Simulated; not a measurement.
Rg, 111 electrons, occupied as [Rn] 5f14 6d10 7s1 (a chosen configuration; the ground configuration is not known). All-electron calculation, scalar-relativistic Kohn-Sham, AM05, spin-unpolarised, spherical densities, point nucleus. Program: a radial shooting solver on a logarithmic mesh with Libxc functionals.

Normalised radial functions P(r) = r R(r), r in bohr:

r               7s
0.0005249   0.0367
0.0008416   0.0459
0.001338    0.0554
0.002146    0.0631
0.003413    0.0644
0.005471    0.0519
0.008702    0.0177
0.01395    -0.0395
0.02219    -0.0882
0.03557    -0.0596
0.05657     0.0705
0.0907      0.1092
0.1442     -0.1123
0.2313     -0.0764
0.3678      0.2376
0.5897     -0.1660
0.9378     -0.2511
1.503       0.4820
2.391       0.7047
3.834       0.3501
6.097       0.0720

7s: eigenvalue -8.482 eV, 6 radial nodes at r = 0.0102, 0.0451, 0.118, 0.254, 0.517, 1.12 bohr, <r> = 2.54 bohr, 90 % of the charge inside 3.76 bohr.

The calculation behind this took 0.3 s on one thread (processor not recorded).
